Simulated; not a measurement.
The same redistribution along the group B, Al, Ga.

Calculated with an electronic-structure code (gas phase, PBE0-D4/def2-TZVP geometries, no zero-point term in ΔE). CCSD(T)/CBS is the MP2 limit (def2-TZVPP, def2-QZVPP) plus CCSD(T) − MP2 in def2-TZVPP, frozen cores. This one scheme is used for every species. DFT in def2-TZVPP. For Ga, Mg outer-core shells are correlated without core-valence functions, which leaves a few kJ/mol of doubt a bond. Scalar relativity is left out up to krypton. One conformer a species, not always the lowest.

```tsv
reaction	ωB97M-V (kJ/mol)	ωB97X-V (kJ/mol)	PBE-D4 (kJ/mol)	r2SCAN-D4 (kJ/mol)	CCSD(T)/CBS(def2) (kJ/mol)
`FBO[SiH3]` + `C[O][Mg][OH]` → `OB(F)O[SiH3]` + `C[O][MgH]`	-21	-18	-21	-18	-8
`[F][AlH][O][SiH3]` + `C[O][Mg][OH]` → `[OH][Al]([F])[O][SiH3]` + `C[O][MgH]`	-19	-16	-18	-18	-12
`[F][GaH][O][SiH3]` + `C[O][Mg][OH]` → `[OH][Ga]([F])[O][SiH3]` + `C[O][MgH]`	69	67	65	71	74
```

Largest T1 diagnostic: 0.014, for `[F][GaH][O][SiH3]`.

Wall-clock times of runs on species here: PBE0-D4/def2-TZVP vibrational analysis (8 runs), 32 s to 4.2 min each. They ran on 2 to 4 threads of various AMD EPYC, Arm Neoverse and Intel Xeon processors (where recorded), plus one NVIDIA H100 GPU for one of the runs. Some shared hosts and GPUs; development build.
